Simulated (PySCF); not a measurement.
## Computed structure and properties of [Ce(CN)3]+

System: [Ce(CN)3]+ (singlet); start: displaced along the imaginary mode (C3v). Method: PySCF 2.14.0, RKS PBE, Ce lcecp-2-SVP with ECP46, C def2-SVP, N def2-SVP; non-relativistic Hamiltonian with scalar-relativistic core potentials where named; density fitting; no spin-orbit coupling.

Input of the relaxation:

```python
mol = gto.M(atom='''
Ce    -0.00000    -0.00000    -0.08393
C      2.28580     0.00002     0.25000
N      3.47146     0.00003     0.06529
C     -1.14292     1.97955     0.25000
N     -1.73576     3.00636     0.06529
C     -1.14288    -1.97957     0.25000
N     -1.73570    -3.00639     0.06529''',
    basis={'Ce': 'lcecp-2-SVP', 'C': 'def2-SVP', 'N': 'def2-SVP'},
    ecp={'Ce': 'lcecp-2-SVP'},
    charge=1, spin=0)
mf = dft.RKS(mol, xc='PBE')
mf.grids.atom_grid = (50, 194)  # f atoms: unpruned, at least (60, 302)
mf = mf.density_fit()  # fitting sets: Ce AutoAux, C def2-universal-JKFIT, N def2-universal-JKFIT
mf.conv_tol = 1e-08; mf.max_cycle = 55
mf.kernel(dm0)  # dm0: converged density of the start geometry
# quasi-Newton relaxation in Cartesian coordinates to a largest gradient under 0.00045 Eh/bohr, steps kept in the point group
```

Run from Python with OMP_NUM_THREADS=2; the lines above give its settings. Where DIIS fails, smearing, a level shift and second-order steps follow.
It took 93 s on 2 threads of Arm Neoverse V2 (shared host), from the converged density of the start.

Course of the relaxation:

| step | energy above end (eV) | largest force component within the symmetry (eV/Å) |
| --- | --- | --- |
| 0 | 0.2342 | 1.385 |
| 1 | 0.1702 | 1.316 |
| 2 | 0.1040 | 0.375 |
| 3 | 0.0838 | 1.049 |
| 4 | 0.0635 | 0.487 |
| 5 | 0.0531 | 0.246 |
| 6 | 0.0473 | 0.292 |
| 7 | 0.0426 | 0.140 |
| 13 | 0.0028 | 0.089 |
| 14 | 0.0020 | 0.065 |
| 15 | 0.0005 | 0.116 |
| 16 | 0.0002 | 0.030 |
| 17 | 0.0000 | 0.037 |
| 18 | 0.0000 | 0.001 |
(The steps between are left out.)

Relaxed geometry (C3v):

```xyz
7

Ce    0.0000    0.0000   -0.8835
C     2.0833    0.0000    0.0274
N     3.1462    0.0000    0.5544
C    -1.0417    1.8042    0.0274
N    -1.5731    2.7246    0.5544
C    -1.0416   -1.8042    0.0274
N    -1.5731   -2.7247    0.5544
```

| contact | Å |
| --- | --- |
| Ce1–C2 (CN) | 2.274 |
| Ce1–C4 (CN) | 2.274 |
| Ce1–C6 (CN) | 2.274 |

On the finer grid (75, 302):

```yaml
HOMO: not given (4f levels lie in the core)
LUMO: not given (4f levels lie in the core)
Dipole_about_the_centre_of_mass: 6.39 D
Set_of_Mulliken_populations_of_Ce1_outside_the_core_potential: s 2.24, p 6.08, d 1.95, f 0.07
D3_BJ_dispersion_energy_not_in_the_energies: -0.182 eV
```

| atom | Mulliken (e) | Löwdin (e) | spin (e) |
| --- | --- | --- | --- |
| Ce1 | 1.67 | 1.39 | 0.00 |
| C2 | -0.28 | -0.28 | 0.00 |
| N3 | 0.06 | 0.15 | 0.00 |
| C4 | -0.28 | -0.28 | 0.00 |
| N5 | 0.06 | 0.15 | 0.00 |
| C6 | -0.28 | -0.28 | 0.00 |
| N7 | 0.06 | 0.15 | 0.00 |

The large-core potential holds the 4f shell empty.

On the grid (50, 194), as all that follows. Harmonic modes: a minimum within the noise of the softest modes; lowest 41 cm⁻¹ (negative: unstable), highest 2143 cm⁻¹, zero-point energy 0.543 eV.

Taking off one CN (charge -1, singlet; the rest: singlet) in vacuum, both parts rigid, costs 14.37 eV; the small basis without counterpoise inflates it. Most of it is the attraction of opposite charges; other ways to part are cheaper, and one spin state was tried for the rest.

Rigid scan of CN along the line from its metal:

distance to C2 (Å), energy (eV) and a bar:
```
     1.97      0.963 ########
     2.07      0.376 ###
     2.17      0.083 #
     2.27      0.000 
     2.37      0.065 #
     2.47      0.230 ##
     2.67      0.732 ######
     2.97      1.620 #############
     3.37      2.680 ######################
     3.87      3.609 ##############################
```

One start shape was tried, so this needn't be the lowest isomer.
